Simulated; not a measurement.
Species: Nb V. Configuration: [Kr] 4d1.

Calculated with a radial shooting solver on a logarithmic mesh with Libxc functionals: Dirac Kohn-Sham, BLYP, spin-unpolarised, spherical densities, finite nucleus; open shells fill j = l - 1/2 first; Fermi nuclear charge, rms radius 4.324 fm.

Energy parts (eV):
| part | energy |
|---|---|
| total | -103881.448 |
| kinetic | 107540.863 |
| electron-nucleus | -249135.512 |
| Hartree | 40925.312 |
| exchange-correlation | -3212.112 |

Orbitals (lengths in bohr, moments of r in powers of bohr; r(max) is where P^2 peaks):
| orbital | occ. | eigenvalue (eV) | <1/r> | <r^2> | r(max) | small-component weight |
|---|---|---|---|---|---|---|
| 1s1/2 | 2 | -18849.83 | 42.40 | 0.001757 | 0.02349 | 2.23e-02 |
| 2s1/2 | 2 | -2676.828 | 9.625 | 0.02938 | 0.1333 | 4.56e-03 |
| 2p1/2 | 2 | -2460.769 | 9.602 | 0.02223 | 0.1039 | 4.56e-03 |
| 2p3/2 | 4 | -2364.937 | 9.165 | 0.02361 | 0.1076 | 4.42e-03 |
| 3s1/2 | 2 | -485.2254 | 3.275 | 0.2251 | 0.3956 | 1.20e-03 |
| 3p1/2 | 2 | -403.9074 | 3.173 | 0.2242 | 0.3831 | 1.15e-03 |
| 3p3/2 | 4 | -388.3685 | 3.068 | 0.2349 | 0.3923 | 1.11e-03 |
| 3d3/2 | 4 | -244.7268 | 2.873 | 0.2237 | 0.3325 | 9.94e-04 |
| 3d5/2 | 6 | -241.8310 | 2.846 | 0.2272 | 0.3352 | 9.83e-04 |
| 4s1/2 | 2 | -103.1906 | 1.202 | 1.456 | 1.024 | 2.74e-04 |
| 4p1/2 | 2 | -80.0706 | 1.091 | 1.734 | 1.091 | 2.33e-04 |
| 4p3/2 | 4 | -77.7783 | 1.063 | 1.809 | 1.114 | 2.25e-04 |
| 4d3/2 | 1 | -43.4477 | 0.8117 | 3.023 | 1.350 | 1.40e-04 |
| 4d5/2 | 0 | -43.1807 | 0.8060 | 3.060 | 1.358 | 1.39e-04 |
| 5s1/2 | 0 | -35.4461 | 0.5031 | 7.629 | 2.457 | 6.99e-05 |
| 5p1/2 | 0 | -29.1911 | 0.4507 | 9.527 | 2.751 | 5.92e-05 |
| 5p3/2 | 0 | -28.7267 | 0.4436 | 9.807 | 2.796 | 5.81e-05 |

The highest occupied level is 4d3/2 at -43.448 eV. Summed over all electrons, <r^2> = 20.94 bohr^2, which gives a Langevin (diamagnetic) susceptibility term of -16.6 x 10^-6 cm^3/mol. The density falls to 0.001 e/bohr^3 at r = 3.01 bohr.

Cost: the calculation behind this took 0.11 s (wall time) on one thread (processor not recorded).
